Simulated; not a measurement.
The samarium ion Sm2+, 60 electrons, occupied as [Kr] 4d10 4f6 5p6 5d2 (not the ground configuration). Calculated with a radial shooting solver on a logarithmic mesh with Libxc functionals: Dirac Kohn-Sham, PBE, spin-unpolarised, spherical densities, finite nucleus; open shells are shared between the two j in proportion to 2j + 1; Fermi nuclear charge, rms radius 5.0819 fm.

Normalised radial functions P(r) = r R(r) (large component), r in bohr:

```
   r/bohr * 5d5/2 (the largest magnitude, 0.713, reaches the edge; | marks zero)
  0.00375                             *
 0.004365                             *
 0.005082                             *
 0.005916                             *
 0.006887                             *
 0.008082                             *
 0.009409                             *
  0.01095                             *
  0.01275                             *
  0.01485                             *
  0.01728                             *
  0.02028                             *
  0.02361                             *
  0.02749                             |*
    0.032                             |*
  0.03725                             |*
  0.04371                             | *
  0.05089                             | *
  0.05924                             |  *
  0.06897                             |   *
  0.08029                             |    *
  0.09347                             |     *
   0.1097                             |      *
   0.1277                             |       *
   0.1487                             |       *
   0.1731                             |      *
   0.2015                             |     *
   0.2346                             |  *
   0.2752                             *
   0.3204                         *   |
    0.373                     *       |
   0.4343                  *          |
   0.5056                 *           |
   0.5933                  *          |
   0.6907                      *      |
   0.8041                           * |
   0.9361                             |    *
     1.09                             |           *
    1.269                             |                  *
    1.489                             |                       *
    1.733                             |                          *
    2.018                             |                          *
    2.349                             |                        *
    2.734                             |                     *
    3.183                             |                *
    3.736                             |            *
    4.349                             |       *
    5.063                             |    *
    5.894                             |  *
    6.861                             |*
    7.988                             *
    9.374                             *
    10.91                             *
     12.7                             *
```

5d5/2: eigenvalue -16.354 eV, 2 radial nodes at r = 0.272, 0.835 bohr, <r> = 2.35 bohr, 90 % of the charge inside 3.57 bohr.

Run time: the run behind this took 0.23 s of wall time on one thread (processor not recorded).
